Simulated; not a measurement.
`BC(=C)C[SiH3]` + H₂ → `BC=C` + `C[SiH3]`  (hydrogenolysis of a C–C bond)

Calculated with an electronic-structure code (gas phase, PBE0-D4/def2-TZVP geometries, no zero-point term in ΔE). CCSD(T)/CBS is the MP2 limit (def2-TZVPP, def2-QZVPP) plus CCSD(T) − MP2 in def2-TZVPP, frozen cores. This one scheme is used for every species. DFT in def2-TZVPP. B3LYP here is the variant with VWN-RPA as its local correlation; programs differ in this. HSE06 is defined as in plane-wave codes. One conformer a species, not always the lowest.

`BC(=C)C[SiH3]`:

```xyz
14

B     0.800    1.116   -1.348
C     0.744   -0.060   -0.352
C     1.847   -0.303    0.375
C    -0.497   -0.889   -0.196
Si   -1.738   -0.006    0.914
H     1.794    1.779   -1.414
H    -0.125    1.369   -2.066
H     1.913   -1.127    1.084
H     2.726    0.323    0.272
H    -0.979   -1.054   -1.164
H    -0.284   -1.870    0.241
H    -1.186    0.097    2.292
H    -3.029   -0.744    0.962
H    -1.985    1.369    0.401
```

H₂:

Cartesian coordinates in Å:
```
H -0.290 -0.092 -0.216
H 0.290 0.092 0.216
```

`BC=C`:

```xyz
8

B     0.302   -0.147   -1.240
C    -0.391   -0.379    0.109
C    -0.073    0.369    1.174
H     1.131    0.715   -1.321
H     0.039   -0.799   -2.208
H    -1.151   -1.147    0.239
H     0.680    1.149    1.098
H    -0.538    0.239    2.149
```

`C[SiH3]`:

```xyz
8

C     0.828    0.538    0.006
Si   -0.741   -0.482   -0.006
H     0.631    1.547    0.376
H     1.244    0.621   -1.000
H     1.582    0.081    0.650
H    -1.308   -0.590    1.366
H    -0.470   -1.856   -0.507
H    -1.767    0.141   -0.885
```

```json
{"level": "LDA (SPW92)", "ΔE (kJ/mol)": "-45.5", "difference from CCSD(T)/CBS": "10.5"}
{"level": "revPBE-D4", "ΔE (kJ/mol)": "-43.8", "difference from CCSD(T)/CBS": "12.2"}
{"level": "BLYP-D4", "ΔE (kJ/mol)": "-52.3", "difference from CCSD(T)/CBS": "3.7"}
{"level": "r2SCAN-D4", "ΔE (kJ/mol)": "-55.7", "difference from CCSD(T)/CBS": "0.3"}
{"level": "B97M-V", "ΔE (kJ/mol)": "-63.4", "difference from CCSD(T)/CBS": "-7.4"}
{"level": "PBE0-D4", "ΔE (kJ/mol)": "-55.6", "difference from CCSD(T)/CBS": "0.4"}
{"level": "B3LYP-D4", "ΔE (kJ/mol)": "-57.5", "difference from CCSD(T)/CBS": "-1.5"}
{"level": "r2SCANh-D4", "ΔE (kJ/mol)": "-57.0", "difference from CCSD(T)/CBS": "-1.0"}
{"level": "r2SCAN0-D4", "ΔE (kJ/mol)": "-58.8", "difference from CCSD(T)/CBS": "-2.8"}
{"level": "HSE06-D4", "ΔE (kJ/mol)": "-55.8", "difference from CCSD(T)/CBS": "0.2"}
{"level": "BHLYP-D4", "ΔE (kJ/mol)": "-63.5", "difference from CCSD(T)/CBS": "-7.5"}
{"level": "CAM-B3LYP-D4", "ΔE (kJ/mol)": "-61.9", "difference from CCSD(T)/CBS": "-5.9"}
{"level": "ωB97X-V", "ΔE (kJ/mol)": "-59.1", "difference from CCSD(T)/CBS": "-3.1"}
{"level": "ωB97M-V", "ΔE (kJ/mol)": "-58.6", "difference from CCSD(T)/CBS": "-2.6"}
{"level": "B2PLYP", "ΔE (kJ/mol)": "-65.9", "difference from CCSD(T)/CBS": "-9.9"}
{"level": "PBE", "ΔE (kJ/mol)": "-61.0", "difference from CCSD(T)/CBS": "-5.0"}
{"level": "revPBE", "ΔE (kJ/mol)": "-67.7", "difference from CCSD(T)/CBS": "-11.7"}
{"level": "BLYP", "ΔE (kJ/mol)": "-73.2", "difference from CCSD(T)/CBS": "-17.2"}
{"level": "r2SCAN", "ΔE (kJ/mol)": "-58.7", "difference from CCSD(T)/CBS": "-2.7"}
{"level": "PBE0", "ΔE (kJ/mol)": "-64.8", "difference from CCSD(T)/CBS": "-8.8"}
{"level": "B3LYP", "ΔE (kJ/mol)": "-73.9", "difference from CCSD(T)/CBS": "-17.9"}
{"level": "r2SCANh", "ΔE (kJ/mol)": "-60.3", "difference from CCSD(T)/CBS": "-4.3"}
{"level": "HSE06", "ΔE (kJ/mol)": "-64.6", "difference from CCSD(T)/CBS": "-8.6"}
{"level": "BHLYP", "ΔE (kJ/mol)": "-76.8", "difference from CCSD(T)/CBS": "-20.8"}
{"level": "CAM-B3LYP", "ΔE (kJ/mol)": "-71.6", "difference from CCSD(T)/CBS": "-15.6"}
{"level": "LC-ωPBE", "ΔE (kJ/mol)": "-66.2", "difference from CCSD(T)/CBS": "-10.2"}
{"level": "RPA@PBE/def2-TZVPP", "ΔE (kJ/mol)": "-56.6", "difference from CCSD(T)/CBS": "-0.6"}
{"level": "HF/def2-SVP", "ΔE (kJ/mol)": "-88.7", "difference from CCSD(T)/CBS": "-32.7"}
{"level": "MP2/def2-SVP", "ΔE (kJ/mol)": "-51.5", "difference from CCSD(T)/CBS": "4.5"}
{"level": "CCSD/def2-SVP", "ΔE (kJ/mol)": "-63.1", "difference from CCSD(T)/CBS": "-7.1"}
{"level": "CCSD(T)/def2-SVP", "ΔE (kJ/mol)": "-57.3", "difference from CCSD(T)/CBS": "-1.3"}
{"level": "HF/def2-TZVPP", "ΔE (kJ/mol)": "-88.9", "difference from CCSD(T)/CBS": "-32.9"}
{"level": "MP2/def2-TZVPP", "ΔE (kJ/mol)": "-50.0", "difference from CCSD(T)/CBS": "6.0"}
{"level": "SCS-MP2/def2-TZVPP", "ΔE (kJ/mol)": "-57.3", "difference from CCSD(T)/CBS": "-1.3"}
{"level": "HF/def2-QZVPP", "ΔE (kJ/mol)": "-88.9", "difference from CCSD(T)/CBS": "-32.9"}
{"level": "MP2/def2-QZVPP", "ΔE (kJ/mol)": "-49.2", "difference from CCSD(T)/CBS": "6.8"}
{"level": "SCS-MP2/def2-QZVPP", "ΔE (kJ/mol)": "-56.7", "difference from CCSD(T)/CBS": "-0.7"}
{"level": "HF/CBS(def2)", "ΔE (kJ/mol)": "-88.9", "difference from CCSD(T)/CBS": "-32.9"}
{"level": "MP2/CBS(def2)", "ΔE (kJ/mol)": "-48.6", "difference from CCSD(T)/CBS": "7.4"}
{"level": "CCSD/CBS(def2)", "ΔE (kJ/mol)": "-62.5", "difference from CCSD(T)/CBS": "-6.5"}
{"level": "CCSD(T)/CBS", "ΔE (kJ/mol)": "-56.0", "difference from CCSD(T)/CBS": "0"}
```

(1) What do rigid-rotor, harmonic-oscillator terms from PBE0-D4/def2-TZVP frequencies (298.15 K, 1 bar) make of the CCSD(T)/CBS value? (Best estimate.)

Largest T1 diagnostic among the species: 0.011.

Results:

(1) The program gave: ΔZPE = +19.9 kJ/mol, ΔH = -40.1 kJ/mol, ΔS = 39 J/(mol·K), ΔG = -51.7 kJ/mol.

From r2SCAN to r2SCAN0 (25 % exact exchange), in def2-TZVPP and without D4, ΔE moves by −3.6 kJ/mol. The D4 term adds +16.3 kJ/mol with B3LYP and +9.2 kJ/mol with PBE0; it sums over pairs of atoms, weighted by their polarisabilities, and B3LYP, whose exchange is more repulsive, gets the larger term.

CCSD(T)/CBS has its own doubt, a few kJ/mol and more with outer-core shells, so smaller differences from it don't rank the levels.

Wall times of runs on species here (2 to 14 atoms): CCSD(T)/def2-QZVPP single point, 0.15 s on 2 threads; BHLYP-D4/def2-TZVPP single point (4 runs), 0.1 to 1.9 s each on 2 to 4 threads; LC-wPBE/def2-TZVPP single point (2 runs), 0.75 to 2.1 s each on 4 threads; r2SCANh-D4/def2-TZVPP single point (4 runs), 0.2 to 2.9 s each on 2 to 4 threads; wB97M-V/def2-TZVPP single point (4 runs), 0.15 to 6.5 s each on 2 to 4 threads; PBE0-D4/def2-TZVP vibrational analysis (4 runs), 0.15 s to 3.2 min each on 2 to 4 threads. They ran on Arm Neoverse V2 or Intel Xeon 6975P-C (where recorded). Some hosts were shared, and the program was a development build.
